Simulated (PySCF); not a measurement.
Ionisation energy of Bk⁹¹⁺ by level of theory

Bk⁹¹⁺ [He] 2s2 2p2 [2p1/2^2, M_J = 0] → Bk⁹²⁺ [He] 2s2 2p1 [2p1/2^1, M_J = 1/2], as a difference of total energies. Calculation: PySCF 2.14, in an even-tempered Gaussian basis (16 s from 96 bohr⁻², ratio 2.4; 14 p from 120 bohr⁻², ratio 2.4; 5 d from 400 bohr⁻², ratio 2.6; 4 f from 600 bohr⁻², ratio 2.6); the two-component X2C-1e Hamiltonian. Correlated levels: nothing frozen; the 26 highest virtual spinors dropped. "Screened" scales the spin-orbit matrix elements by Boettger's factors to mimic the two-electron term; Breit and QED terms are absent.

```tsv
method	ionisation energy (eV)
GHF (spin-free)	31716.0
GMP2 (spin-free)	31716.7
GHF (screened spin-orbit)	35591.3
GMP2 (screened spin-orbit)	35593.5
```

**Question.** How much does correlation contribute at GMP2 (screened spin-orbit)?

**Answer.** 35593.5 − (35591.3) = 2.2 eV, measured against GHF (screened spin-orbit).

For this ion Breit and QED terms and the two-electron picture change, all absent here, outweigh the correlation shift from GHF to GMP2.

The spin-free rows relax to the high-spin LS determinant and lack the spin-orbit shift.

The labels give the starting determinants; with spin-orbit coupling the two ends relaxed to ⟨J²⟩ = 0.00, ⟨L²⟩ = 1.33, ⟨S²⟩ = 1.33 and ⟨J²⟩ = 0.75, ⟨L²⟩ = 2.00, ⟨S²⟩ = 0.75.

For comparison: 35500 ± 300 eV (theoretical estimate listed by NIST; NIST Atomic Spectra Database, ionization energies).
